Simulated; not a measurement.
The numbers below are computed, except where a source is named.
Rf IX, configuration [Rn] 5f10. Level of theory: Dirac Kohn-Sham, PBE, spin-unpolarised, spherical densities, point nucleus; open shells fill j = l - 1/2 first (a radial shooting solver on a logarithmic mesh with Libxc functionals).

Unscreened Slater integrals over Kohn-Sham orbitals (cm^-1). Large and small components are both included. Empty in this configuration: 6d3/2.

integral          value
F0(6p3/2,6p3/2)  147220
F2(6p3/2,6p3/2)   81511
F0(6p3/2,5f7/2)  170450
F2(6p3/2,5f7/2)   71118
G2(6p3/2,5f7/2)   35520
G4(6p3/2,5f7/2)   28388
F0(6p3/2,5f5/2)  171210
F2(6p3/2,5f5/2)   70245
G2(6p3/2,5f5/2)   33761
G4(6p3/2,5f5/2)   27210
F0(6p3/2,6p1/2)  156860
G2(6p3/2,6p1/2)   78018
F0(6p3/2,6d3/2)  133680
F2(6p3/2,6d3/2)   71459
G1(6p3/2,6d3/2)   86814
G3(6p3/2,6d3/2)   55448
F0(5f7/2,5f7/2)  230580
F2(5f7/2,5f7/2)  117770
F4(5f7/2,5f7/2)   78355
F6(5f7/2,5f7/2)   58123
F0(5f7/2,5f5/2)  232870
F2(5f7/2,5f5/2)  118860
F4(5f7/2,5f5/2)   79080
G2(5f7/2,5f5/2)  118600
G4(5f7/2,5f5/2)   78933
G6(5f7/2,5f5/2)   58561
F0(5f7/2,6p1/2)  190030
G4(5f7/2,6p1/2)   42863
F0(5f7/2,6d3/2)  148710
F2(5f7/2,6d3/2)   53418
G3(5f7/2,6d3/2)   19724
G5(5f7/2,6d3/2)   15835
F0(5f5/2,5f5/2)  235240
F2(5f5/2,5f5/2)  120080
F4(5f5/2,5f5/2)   79912
F0(5f5/2,6p1/2)  191110
G2(5f5/2,6p1/2)   54522
F0(5f5/2,6d3/2)  149210
F2(5f5/2,6d3/2)   52549
G1(5f5/2,6d3/2)   21058
G3(5f5/2,6d3/2)   18784
F0(6p1/2,6p1/2)  170110
F0(6p1/2,6d3/2)  139960
G1(6p1/2,6d3/2)   68681
F0(6d3/2,6d3/2)  124040
F2(6d3/2,6d3/2)   68282

Timing: the run behind this took 0.22 s of wall time on one thread (processor not recorded).
